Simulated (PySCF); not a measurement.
NMR parameters of SiPh2Me2

SiPh2Me2, C14H16Si, point group C1.

Bonds: Si1-C2, Si1-C13, Si1-C24, Si1-C28, C2-C3, C2-C7, C3-C4, C4-C5, C5-C6, C6-C7, C13-C14, C13-C18, C14-C15, C15-C16, C16-C17, C17-C18. C3 carries H8; C4 carries H9; C5 carries H10; C6 carries H11; C7 carries H12; C14 carries H19; C15 carries H20; C16 carries H21; C17 carries H22; C18 carries H23; C24 carries H25, H26, H27; C28 carries H29, H30, H31.

GIAO calculations in PySCF 2.14 on the PBE0-D3(BJ)/def2-SVP structure: isolated species, non-relativistic, equivalent atoms averaged; basis pcSseg-1.

**Question.** Give the isotropic shieldings (ppm) with PBE0, wB97X-D.

**Answer.** 
```
                  atoms                         environment   PBE0  wB97X-D
                    Si1               silicon bonded to 4 C  358.7    358.2
                 C2/C13            carbon bonded to 2 C, Si   41.1     40.5
          C3/C7/C14/C18             carbon bonded to 2 C, H   43.6     42.6
                 C5/C16             carbon bonded to 2 C, H   49.5     48.4
          C4/C6/C15/C17             carbon bonded to 2 C, H   51.2     50.2
                C24/C28            carbon bonded to Si, 3 H  185.9    185.9
         H8/H12/H19/H23  hydrogen on a carbon bonded to 2 C  23.76    23.86
                H10/H21  hydrogen on a carbon bonded to 2 C  23.80    23.90
         H9/H11/H20/H22  hydrogen on a carbon bonded to 2 C  23.82    23.93
H25/H26/H27/H29/H30/H31   hydrogen on a carbon bonded to Si  30.73    30.84
     HOMO–LUMO gap (eV)                                   –   6.58    10.04
```

**Question.** And the chemical shifts, against references computed in the same way?

**Answer.** 
```csv
atoms,"nucleus, reference",PBE0,wB97X-D
Si1,"29Si, TMS",-6.7,-5.3
C2/C13,"13C, TMS",143.3,144.0
C3/C7/C14/C18,"13C, TMS",140.8,142.0
C5/C16,"13C, TMS",134.9,136.1
C4/C6/C15/C17,"13C, TMS",133.2,134.3
C24/C28,"13C, TMS",-1.5,-1.3
H8/H12/H19/H23,"1H, TMS",7.51,7.52
H10/H21,"1H, TMS",7.46,7.48
H9/H11/H20/H22,"1H, TMS",7.44,7.45
H25/H26/H27/H29/H30/H31,"1H, TMS",0.53,0.54
```

**Question.** Which part of the shielding of Si1 depends on the functional?

**Answer.** Diamagnetic: PBE0 887, wB97X-D 887 ppm; paramagnetic: PBE0 -528, wB97X-D -529 ppm. The diamagnetic part, set mainly by inner electrons, hardly moves; the paramagnetic part goes with low-lying magnetically allowed excitations and carries the spread.

Wall time of the runs with 31 atoms in the input: PBE0/pcSseg-1 NMR shielding, 86 s; wB97X-D/pcSseg-1 NMR shielding, 87 s. They ran on 2 threads of Intel Xeon 6975P-C. The times give a sense of scale, and aren't a controlled comparison. The hosts were shared, so the times are rough.
